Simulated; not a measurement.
Input (BHLYP/def2-TZVPD):

Input:
```yaml
crystal:
  periodic: [false, false, false]
  atoms:
    - {symbol: Hg, position_ang: [0.00000000, 0.00000000, 0.00000000]}
    - {symbol: Cl, position_ang: [-0.00000000, -0.00000000, -2.28483868]}
    - {symbol: Cl, position_ang: [0.00000000, 0.00000000, 2.28483868]}
basis:
  gaussian:
    orbitals: def2-TZVPD
hamiltonian:
  xc: {name: BHLYP}
total_charge: -1
magnetization: {spin_polarized: true, initial_magnetization: 1}
```

End of the output:

```
integrals: 0.07 GiB planned
1152 factors; their error is unknown
mean field: 0.83 GiB planned
mean field evaluation 1: about -29220.6454 eV, gradient 1.3e1 eV
mean field evaluation 2: about -29220.7909 eV, gradient 1.4e1 eV
mean field evaluation 4: about -29221.5219 eV, gradient 4.8e-1 eV
mean field evaluation 8: about -29221.7041 eV, gradient 1.2e-1 eV
mean field evaluation 16: about -29220.8563 eV, gradient 5.6e0 eV
mean field -29221.70410133 eV, -1073.8778185416 hartree, gradient 3.1e-5 eV, S^2 0.753880; 1 other end points of the search recorded, 0 dependent functions left out
reference -29221.70424625 eV, -1073.8778238673 hartree; 28, 27 occupied and 110, 111 virtual orbitals, 1152 factors
Total energy: -29221.70424625 eV, -1073.8778238673 hartree
```
